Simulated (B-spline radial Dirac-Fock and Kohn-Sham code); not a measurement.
# Energy-loss ionisation edge O2 of No

System: the free nobelium atom, configuration [Rn] 5f14 7s2. Calculated with an atomic code on a B-spline grid, using the first Born approximation with generalised oscillator strengths from a Dirac-Hartree-Slater potential (longitudinal and transverse terms; continuum final states only, so no white lines or fine structure). The edge is taken at 399.7 eV (orbital energy of the model).

Partial cross sections σ(β, Δ) in barn, integrated over a window Δ above the edge and up to the collection semi-angle β, for parallel illumination:

| E₀ (kV) | β (mrad) | Δ = 25 eV | Δ = 50 eV | Δ = 100 eV | Δ = 200 eV | Δ = 300 eV |
| --- | --- | --- | --- | --- | --- | --- |
| 60 | 20 | 335 | 584 | 916 | 1240 | 1390 |
| 80 | 10 | 183 | 314 | 485 | 652 | 727 |
| 80 | 50 | 599 | 1110 | 1890 | 2860 | 3270 |
| 80 | 100 | 711 | 1360 | 2430 | 4080 | 4960 |
| 100 | 5 | ? | ? | ? | ? | ? |
| 100 | 10 | 179 | 308 | 478 | 645 | 721 |
| 120 | 5 | 102 | 173 | 265 | 353 | 392 |
| 200 | 5 | 106 | 181 | 280 | 377 | 422 |
| 200 | 20 | 267 | 481 | 781 | 1110 | 1250 |
| 300 | 5 | 110 | 188 | 292 | 397 | 447 |
| 300 | 10 | 167 | 294 | 464 | 639 | 720 |
| 300 | 20 | 259 | 472 | 784 | 1140 | 1300 |
| 300 | 50 | 329 | 624 | 1110 | 1840 | 2240 |
| 300 | 100 | 331 | 628 | 1120 | 1870 | 2290 |

**Question.** Give the row for 100 kV and 5 mrad.

**Answer.** 99.7 b for 25 eV, 169 b for 50 eV, 257 b for 100 eV, 342 b for 200 eV, 378 b for 300 eV.
